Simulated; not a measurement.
Born–Oppenheimer molecular dynamics of F4H2OZr (8 atoms, charge 0, multiplicity 1). It starts at the highest image of a converged band. Of that band: The profile has 2 maxima (images 3, 7) with wells between them (image 4): this band takes more than one step, which may be the mechanism or a detour left from its start path. A vibrational analysis at the climbing image gives one clearly imaginary mode, 332i cm⁻¹: a first-order saddle point.

Computed with an electronic-structure code, RKS B3LYP-D4/def2-SVP.

```yaml
ensemble: NVE (velocity Verlet)
time_step: 0.5 fs
steps_asked: 200
starting_velocities_drawn_for: 100 K
seed: 4626
```

First frame:

```xyz
8
Properties=species:S:1:pos:R:3
Zr -0.306 0.043 -0.176
F -0.430 0.750 1.958
F 1.435 -0.671 0.123
F -0.296 1.837 -0.818
F -0.882 -0.935 -1.708
O -1.898 -0.610 0.985
H -2.682 -1.168 0.973
H -1.307 0.124 1.887
```

Task: What does the run give?

Result: The run went to its last step.

```
steps done                                               : 200
time covered                                             : 100 fs
mean temperature over the second half                    : 64 K
spread of the potential energy over the second half      : 1.1 meV per atom
mean potential energy of the second half above the start : 3.5 meV per atom
```

The conserved energy stayed within 0.021 meV per atom of its start (net change 0.013 meV per atom), so the integration is sound. A run of 0.1 ps of so small a system gives no equilibrium averages. The orbitals stay closed-shell, which can raise the energy where a bond breaks towards radicals; this wasn't checked here.

Task: What happens to the structure?

Result: Between its relaxed ends the band would form Zr1–H8, F2–H8 and break O6–H8. These pairs go: Zr1–H8 2.29 → 2.39 Å, F2–H8 1.08 → 0.99 Å, O6–H8 1.30 → 1.55 Å. In the last frame they stand as after the step (other bonds may differ from the relaxed reactants and products). It ends as one piece, F4H2OZr. Pairs count as bonded within 1.25 times the sum of covalent radii (0.12 Å more for H–H). The details hang on the random start.

Task: How do temperature and energy run in time?

Result: 
```tsv
time (fs)	T (K)	potential energy less start (eV)	conserved less start (meV/atom)
0	100	0.000	0.00
5	74	0.020	0.01
10	55	0.035	0.02
15	59	0.032	0.01
20	51	0.038	0.01
25	53	0.037	0.01
30	43	0.044	0.00
35	18	0.064	0.01
40	28	0.056	0.02
45	51	0.038	0.01
50	59	0.032	0.01
55	68	0.025	0.00
60	56	0.034	0.01
65	63	0.029	0.01
70	78	0.017	0.01
75	67	0.026	0.01
80	53	0.036	0.01
85	46	0.042	0.01
90	56	0.034	0.01
95	78	0.017	0.01
100	79	0.017	0.01
```

The run took 11 min on 2 threads of Arm Neoverse V1, on a shared host, peak memory 0.26 GiB.
